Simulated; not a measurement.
Question: All-electron atom: the protactinium ion Pa19+ in [Xe] 4f14 5d4. All-electron calculation, scalar-relativistic Kohn-Sham, PBE, spin-polarised, spherical densities, finite nucleus; open shells are filled with parallel spins first (spin-orbit coupling, left out, can overturn this in heavy ions); Fermi nuclear charge, rms radius 5.6995 fm. Program: a radial shooting solver on a logarithmic mesh with Libxc functionals. Some entries of the table are withheld. Estimate them.

orbital  occ.  eigenvalue (eV)  <r> (bohr)  <1/r> (bohr^-1)
1s up       1        -113292.8     0.01388            120.2
1s down     1        -113292.8     0.01388            120.2
2s up       1        -21424.90     0.05827            28.34
2s down     1        -21423.89     0.05827            28.34
2p up       3        -17945.00     0.05412            23.82
2p down     3        -17944.14     0.05412            23.82
3s up       1        -5684.146      0.1502            10.46
3s down     1        -5683.716      0.1502            10.46
3p up       3        -4714.527      0.1542            9.187
3p down     3        -4714.055      0.1542            9.187
3d up       5        -3857.173      0.1401            8.536
3d down     5        -3856.408      0.1402            8.535
4s up       1        -1726.359      0.3252            4.571
4s down     1        -1725.439      0.3253            4.570
4p up       3        -1408.245      0.3494            4.038
4p down     3        -1407.380      0.3494            4.038
4d up       5        -1082.784      0.3622            3.653
4d down     5        -1081.745      0.3619            3.654
4f up       7        -736.4362      0.3578            3.317
4f down     7        -735.2830      0.3572            3.321
5s up       1        -664.0328         (1)            2.118
5s down     1        -658.9231         (2)            2.130
5p up       3              (3)      0.7275              (4)
5p down     3              (5)      0.7260              (6)
5d up       4        -445.1388      0.8082            1.644
5d down     0        -439.0377      0.8086            1.645

Answer: 
(1) 5s up <r> (bohr): 0.6611
(2) 5s down <r> (bohr): 0.6590
(3) 5p up eigenvalue (eV): -559.9016
(4) 5p up <1/r> (bohr^-1): 1.874
(5) 5p down eigenvalue (eV): -554.0545
(6) 5p down <1/r> (bohr^-1): 1.882

Time and hardware: the run behind this took 0.28 s on one thread (processor not recorded).
